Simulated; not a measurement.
Energy profile

The step: C₂H₈SSi (C[SiH](C)S) + H₂ → C₂H₈Si (C[SiH2]C) + H₂S; bonds formed: Si1–H7, S2–H6; bonds broken: Si1–S2, H6–H7 (atoms numbered as in the saddle structure below).

| atom | x (Å) | y (Å) | z (Å) |
| --- | --- | --- | --- |
| Si1 | -0.3164 | -0.2869 | 0.2797 |
| S2 | 2.0819 | 0.6283 | 0.1332 |
| C3 | -0.2772 | -0.7972 | -1.5111 |
| C4 | -0.8504 | 1.3918 | 0.8718 |
| H5 | -1.3561 | -1.2208 | 0.8498 |
| H6 | 1.2565 | -0.6196 | 1.1520 |
| H7 | 0.6029 | -1.1720 | 1.4691 |
| H8 | 2.5488 | -0.3480 | -0.6615 |
| H9 | -1.2932 | -1.0442 | -1.8341 |
| H10 | 0.1471 | -0.0181 | -2.1434 |
| H11 | 0.3300 | -1.6991 | -1.6260 |
| H12 | -0.4942 | 2.1770 | 0.2046 |
| H13 | -1.9401 | 1.4249 | 0.9487 |
| H14 | -0.4395 | 1.5838 | 1.8672 |

Electronic energies by CCSD(T) at an estimated basis limit (MP2 extrapolated from triple and quadruple zeta, plus CCSD(T) − MP2 in triple zeta), on PBE0-D4/def2-TZVP structures; C₂H₁₀SSi, closed shell; no counterpoise correction. Basis: def2-TZVPP and def2-QZVPP; cores frozen in the correlated methods. Extrapolation: Hartree–Fock as exp(−7.88 √X), correlation as X^−2.97.

(1) Give the profile in kJ/mol, counted from the separated reactants. (An estimate is asked for; the value comes from the calculation.)

No T1 diagnostic of these runs exceeds 0.012.

## Answers

(1) Computed:
```tsv
point	kJ/mol
separated: C₂H₈SSi (linked as [CH3][SiH]([CH3])[SH]; Si1, S2, C3, C4, H5, H8, H9, H10, H11, H12, H13, H14; singlet) + H₂ (H6, H7; singlet)	0.0
start structure	-2.8
saddle	239.3
end structure	38.5
separated: C₂H₈Si (linked as [CH3][SiH2][CH3]; Si1, C3, C4, H5, H7, H9, H10, H11, H12, H13, H14; singlet) + H₂S (S2, H6, H8; singlet)	46.6
```

For scale, one of the runs: CCSD(T)/def2-TZVPP, 286 basis functions, launched by `dft run in.yaml --threads 8 --pin off --events-out ev --progress --plain --max-ram 19148MiB`. Time: 64 s of wall clock on 8 CPU threads of an Intel Xeon Platinum 8488C; the host was shared. Peak host memory: 8.2 GiB.
